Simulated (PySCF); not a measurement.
CH4F2OSSi, SMILES F[Si](S)(OC)F. Atoms are numbered in the order given.

```xyz
10

C     -2.0653     0.6838     1.0650
O     -1.2121     0.8974    -0.0521
Si     0.0783    -0.0434    -0.4487
F     -0.3720    -1.5148    -0.9624
F      0.7801     0.7153    -1.6931
S      1.4171    -0.3955     1.1689
H     -1.4899     0.4090     1.9768
H     -2.8018    -0.1222     0.8574
H     -2.6188     1.6229     1.2634
H      1.5544     0.9400     1.4085
```

Geometry: PBE-D3(BJ)/def2-SVP. This is a generated structure with no PubChem entry under its InChIKey; it may be hypothetical. Other conformers were not sampled.

Level of theory: PBE/def2-TZVP (PySCF).

ESP charges are fitted to the potential on shells at 1.4 to 2.0 van der Waals radii. Atomic charges (e):

```json
[
 {"atom": "C1", "IAO": "-0.21", "meta-Löwdin": "-0.13", "Löwdin": "-0.36", "ESP fit": "-0.19", "Mulliken": "-0.22"},
 {"atom": "O2", "IAO": "-0.61", "meta-Löwdin": "-0.57", "Löwdin": "0.10", "ESP fit": "-0.25", "Mulliken": "-0.26"},
 {"atom": "Si3", "IAO": "1.57", "meta-Löwdin": "1.45", "Löwdin": "-0.40", "ESP fit": "0.57", "Mulliken": "0.72"},
 {"atom": "F4", "IAO": "-0.51", "meta-Löwdin": "-0.47", "Löwdin": "0.03", "ESP fit": "-0.17", "Mulliken": "-0.27"},
 {"atom": "F5", "IAO": "-0.50", "meta-Löwdin": "-0.46", "Löwdin": "0.04", "ESP fit": "-0.23", "Mulliken": "-0.26"},
 {"atom": "S6", "IAO": "-0.31", "meta-Löwdin": "-0.29", "Löwdin": "0.18", "ESP fit": "-0.23", "Mulliken": "-0.27"},
 {"atom": "H7", "IAO": "0.14", "meta-Löwdin": "0.11", "Löwdin": "0.11", "ESP fit": "0.06", "Mulliken": "0.12"},
 {"atom": "H8", "IAO": "0.14", "meta-Löwdin": "0.12", "Löwdin": "0.11", "ESP fit": "0.12", "Mulliken": "0.13"},
 {"atom": "H9", "IAO": "0.16", "meta-Löwdin": "0.13", "Löwdin": "0.12", "ESP fit": "0.13", "Mulliken": "0.13"},
 {"atom": "H10", "IAO": "0.12", "meta-Löwdin": "0.13", "Löwdin": "0.08", "ESP fit": "0.19", "Mulliken": "0.18"}
]
```

Computed Mayer and Wiberg (Löwdin basis) orders of the bonds:
| bond | Mayer | Wiberg |
|---|---|---|
| C1–O2 | 0.95 | 1.50 |
| O2–Si3 | 1.26 | 1.60 |
| Si3–F4 | 1.15 | 1.72 |
| Si3–F5 | 1.18 | 1.72 |
| Si3–S6 | 1.19 | 1.63 |
| C1–H7 | 0.95 | 0.93 |
| C1–H8 | 0.96 | 0.94 |
| C1–H9 | 0.96 | 0.94 |
| S6–H10 | 0.93 | 0.99 |
